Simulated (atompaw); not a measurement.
Logarithmic derivatives: mercury, PAW (atompaw)

```
Element                 : Hg (Z = 80)
Generator               : atompaw 4.2.0.5
Type                    : PAW
Functional              : PBE
Relativity              : scalar-relativistic
Frozen core             : [Kr] 4d10 4f14
Valence charge          : 20
Reference configuration : 5s2 5p6 5d10 6s0 6p0 (charge +2)
Partial waves           : 5s (bound): rc 1.65 bohr; 6s (bound, empty): rc 2.15 bohr; 5p (bound): rc 1.45 bohr; 6p (bound, empty): rc 2.15 bohr; 5d (bound): rc 2.15 bohr; 5d channel at 1.45 Ry: rc 1.75 bohr; 5f channel at 0.35 Ry: rc 2.15 bohr; 5f channel at 0.8 Ry: rc 2.15 bohr
Local potential         : bessel scheme, radius 1.60 bohr
Core correction         : smooth core density matched at 2.15 bohr
Augmentation charge     : sinc compensation charge, radius 1.40 bohr; PAW radius 2.15 bohr; waves and projectors: custom rrkj gramschmidtortho
```

The phase is arctan(r·u′/u) with u = r·R(r), unwrapped; energies in Ry, scanned from -12 to 5 Ry. A pole is an energy at which the radial function vanishes at the test radius. The pseudo phase is shifted by a multiple of π to meet the all-electron one at the reference energy, and phase errors are pseudo minus all-electron; the curves can meet again beyond the range given. Levels narrower than the energy grid can be missing from the lists of poles.

```json
{"channel": "s", "radius (bohr)": "2.15", "reference energy (Ry)": "-1.72", "poles, all-electron": "-10.06, 2.09", "poles, pseudo": "-10.06, 1.85", "unbroken range about the reference energy with phases within 0.05 rad": "below 4.1", "phase error 1 Ry above the reference energy (rad)": "-0.004"}
{"channel": "p", "radius (bohr)": "2.15", "reference energy (Ry)": "-1.09", "poles, all-electron": "-6.17, 4.59", "poles, pseudo": "-6.17, 3.88", "unbroken range about the reference energy with phases within 0.05 rad": "below 4.9", "phase error 1 Ry above the reference energy (rad)": "-0.015"}
{"channel": "d", "radius (bohr)": "2.15", "reference energy (Ry)": "-2.12", "poles, all-electron": "-1.43", "poles, pseudo": "-1.42", "unbroken range about the reference energy with phases within 0.05 rad": "the whole range", "phase error 1 Ry above the reference energy (rad)": "+0.001"}
{"channel": "f", "radius (bohr)": "2.15", "reference energy (Ry)": "0.35", "poles, all-electron": "-8.46, 3.59", "poles, pseudo": "3.62", "unbroken range about the reference energy with phases within 0.05 rad": "above -8.4", "phase error 1 Ry above the reference energy (rad)": "+0.000"}
```

Phases in the s channel:

| E (Ry) | all-electron | pseudo |
| --- | --- | --- |
| -12.00 | 1.412 | 1.412 |
| -11.52 | 1.406 | 1.405 |
| -11.04 | 1.397 | 1.397 |
| -10.56 | 1.379 | 1.378 |
| -10.08 | -1.526 | -1.526 |
| -9.60 | -1.728 | -1.729 |
| -9.12 | -1.744 | -1.745 |
| -8.64 | -1.755 | -1.756 |
| -8.16 | -1.765 | -1.767 |
| -7.68 | -1.776 | -1.778 |
| -7.20 | -1.788 | -1.790 |
| -6.72 | -1.802 | -1.803 |
| -6.24 | -1.817 | -1.819 |
| -5.76 | -1.837 | -1.839 |
| -5.28 | -1.860 | -1.862 |
| -4.80 | -1.890 | -1.893 |
| -4.32 | -1.931 | -1.933 |
| -3.84 | -1.987 | -1.990 |
| -3.36 | -2.072 | -2.075 |
| -2.88 | -2.213 | -2.216 |
| -2.40 | -2.480 | -2.482 |
| -1.92 | -3.013 | -3.013 |
| -1.44 | -3.716 | -3.717 |
| -0.96 | -4.157 | -4.160 |
| -0.48 | -4.376 | -4.381 |
| 0.00 | -4.498 | -4.505 |
| 0.48 | -4.575 | -4.583 |
| 0.96 | -4.629 | -4.639 |
| 1.44 | -4.670 | -4.682 |
| 1.92 | -4.702 | -4.718 |
| 2.40 | -4.730 | -4.749 |
| 2.88 | -4.755 | -4.779 |
| 3.36 | -4.779 | -4.810 |
| 3.84 | -4.802 | -4.844 |
| 4.32 | -4.826 | -4.885 |
| 4.80 | -4.853 | -4.938 |

Run time: the atompaw run behind this took 27 s on one thread (processor not recorded).
